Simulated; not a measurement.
One change: `CCOC(F)F` becomes `BCOC(F)F`.

PBE0-D4/def2-TZVP geometries, multiplicity 1. Each molecule was computed in one conformer, which needn't be the lowest.

```csv
property,`CCOC(F)F`
size of the dipole moment (PBE/def2-TZVPP) / D,2.78
size of the dipole moment (ωB97M-V/def2-TZVPP) / D,2.95
HOMO energy (B3LYP/def2-TZVPP) / eV,-8.56
HOMO energy (PBE0/def2-TZVPP) / eV,-8.78
LUMO energy (B3LYP/def2-TZVPP) / eV,0.84
LUMO energy (PBE/def2-TZVPP) / eV,0.42
```

Task: Give the same properties after the change, and the shifts. (Estimate.)

Result: The calculation gave: 
| property | `BCOC(F)F` | shift |
| --- | --- | --- |
| size of the dipole moment (PBE/def2-TZVPP) / D | 2.50 | -0.28 |
| size of the dipole moment (ωB97M-V/def2-TZVPP) / D | 2.73 | -0.22 |
| HOMO energy (B3LYP/def2-TZVPP) / eV | -8.37 | 0.19 |
| HOMO energy (PBE0/def2-TZVPP) / eV | -8.59 | 0.19 |
| LUMO energy (B3LYP/def2-TZVPP) / eV | -2.22 | -3.06 |
| LUMO energy (PBE/def2-TZVPP) / eV | -2.99 | -3.41 |

With PBE0 the HOMO rises by 0.19 eV and the LUMO falls by 3.17 eV, so the gap narrows by about 3.36 eV. PBE moves the HOMO by 0.13 eV and ωB97M-V by 0.21 eV. The zero-point energy changes by -48.9 kJ/mol with -3 modes. Dipoles are sizes alone; their direction can turn.

B3LYP here is the variant with VWN-RPA as its local correlation; programs differ in this.

Positive LUMOs are unbound, so they and the gaps depend on the basis.

Wall-clock times of runs on species here (11 to 12 atoms): PBE0-D4/def2-TZVPP single point (2 runs), 2.2 to 3.3 s each; B97M-V/def2-TZVPP single point (2 runs), 8 to 11 s each; PBE0-D4/def2-TZVP relaxation (2 runs), 26 s each; PBE0-D4/def2-TZVP vibrational analysis (2 runs), 2.1 to 3.2 min each. They ran on 4 threads of Arm Neoverse V2 (where recorded). Some hosts were shared with other jobs. The program was a development build.
